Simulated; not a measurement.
Calculation: frozen-core CCSD(T)/cc-pVTZ // CAM-B3LYP-D3(BJ)/def2-TZVP.

Input:
```yaml
crystal:
  periodic: [false, false, false]
  atoms:
    - { symbol: O, position_ang: [-1.536442, 0.12113, 0.529944] }
    - { symbol: C, position_ang: [-0.690448, -0.435151, -0.422078] }
    - { symbol: S, position_ang: [0.577692, 0.702324, -1.071461] }
    - { symbol: S, position_ang: [1.618475, 1.125323, 0.643364] }
    - { symbol: H, position_ang: [-1.009066, 0.367907, 1.299075] }
    - { symbol: H, position_ang: [-1.29325, -0.699044, -1.290812] }
    - { symbol: H, position_ang: [-0.183156, -1.32834, -0.050719] }
    - { symbol: H, position_ang: [2.490836, 0.102564, 0.625972] }
basis:
  gaussian: { orbitals: cc-pVTZ }
correlation:
  method: ccsd_t
```

Output:

```
Functional definition: HF
1063 factors; integrals over basis functions are off by at most 9.8e-4 eV
mean field evaluation 1: about -24764.8000 eV, gradient 3.2e1 eV
mean field evaluation 2: about -24765.1010 eV, gradient 3.2e1 eV
mean field evaluation 4: about -24767.4995 eV, gradient 3.5e0 eV
mean field evaluation 8: about -24767.5517 eV, gradient 2.3e-1 eV
mean field evaluation 16: about -24764.8002 eV, gradient 3.2e1 eV
mean field -24767.55207721 eV, -910.1907507877 hartree, gradient 3.1e-6 eV, S^2 0.000000; 0 other end points of the search recorded, 0 dependent functions left out
12 core orbitals not correlated
reference -24767.55207721 eV, -910.1907507877 hartree; 13, 13 occupied and 159, 159 virtual orbitals, 1063 factors
second order -20.86771028 eV of doubles, -0.00000000 eV of singles
cycle   1  -21.37613919 eV  change   -5.1e-1 eV  update   9.7e-2
cycle   2  -21.90105539 eV  change   -5.2e-1 eV  update   2.8e-2
cycle   3  -21.99963618 eV  change   -9.9e-2 eV  update   1.4e-2
cycle   4  -21.99072738 eV  change    8.9e-3 eV  update   3.4e-3
cycle   5  -21.98995845 eV  change    7.7e-4 eV  update   1.7e-3
cycle   6  -21.99032580 eV  change   -3.7e-4 eV  update   5.9e-4
cycle   7  -21.98997955 eV  change    3.5e-4 eV  update   2.5e-4
cycle   8  -21.98994367 eV  change    3.6e-5 eV  update   8.1e-5
cycle   9  -21.98997867 eV  change   -3.5e-5 eV  update   3.9e-5
cycle  10  -21.98996679 eV  change    1.2e-5 eV  update   1.7e-5
perturbative correction -0.96072031 eV, -0.0353058203 hartree
Total energy: -24790.50276431 eV, -911.0341729822 hartree
```

Cost: roughly 110 core-seconds.
